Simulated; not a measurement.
`NC#CF` and `NC#[C][SnH2][OH]` differ in one atom or group.

PBE0-D4/def2-TZVP geometries, multiplicity 1. Each molecule was computed in one conformer, which needn't be the lowest.

Elements past krypton have def2 core potentials.

```
                             property  `NC#CF`
HOMO–LUMO gap (B3LYP/def2-TZVPP) / eV     6.66
   LUMO energy (PBE0/def2-TZVPP) / eV     0.78
  HOMO–LUMO gap (PBE/def2-TZVPP) / eV     5.11
HOMO energy (ωB97M-V/def2-TZVPP) / eV    -8.74
   HOMO energy (PBE0/def2-TZVPP) / eV    -6.49
  HOMO energy (B3LYP/def2-TZVPP) / eV    -6.27
```

Problem. What does the change do to each property? (Estimate.)

Solution. The program gave:
| property | `NC#[C][SnH2][OH]` | shift |
| --- | --- | --- |
| HOMO–LUMO gap (B3LYP/def2-TZVPP) / eV | 6.04 | -0.62 |
| LUMO energy (PBE0/def2-TZVPP) / eV | -0.19 | -0.97 |
| HOMO–LUMO gap (PBE/def2-TZVPP) / eV | 4.54 | -0.57 |
| HOMO energy (ωB97M-V/def2-TZVPP) / eV | -8.92 | -0.18 |
| HOMO energy (PBE0/def2-TZVPP) / eV | -6.73 | -0.24 |
| HOMO energy (B3LYP/def2-TZVPP) / eV | -6.50 | -0.23 |

With PBE0 the HOMO falls by 0.24 eV and the LUMO falls by 0.97 eV, so the gap narrows by about 0.73 eV. PBE moves the HOMO by -0.38 eV and ωB97M-V by -0.18 eV.

B3LYP here is the variant with VWN-RPA as its local correlation; programs differ in this.

Positive LUMOs are unbound, so they and the gaps depend on the basis.

Wall times of runs on species here (6 to 10 atoms): PBE0-D4/def2-TZVPP single point (2 runs), 1.1 to 2.2 s each on 2 to 4 threads; B97M-V/def2-TZVPP single point, 2 s on 2 threads; PBE0-D4/def2-TZVP relaxation (2 runs), 14 to 59 s each on 2 to 4 threads; PBE0-D4/def2-TZVP vibrational analysis, 45 s on 2 threads. They ran on Intel Xeon 6975P-C or Intel Xeon at 2.6 GHz. The hosts were shared with other jobs. The program was a development build.
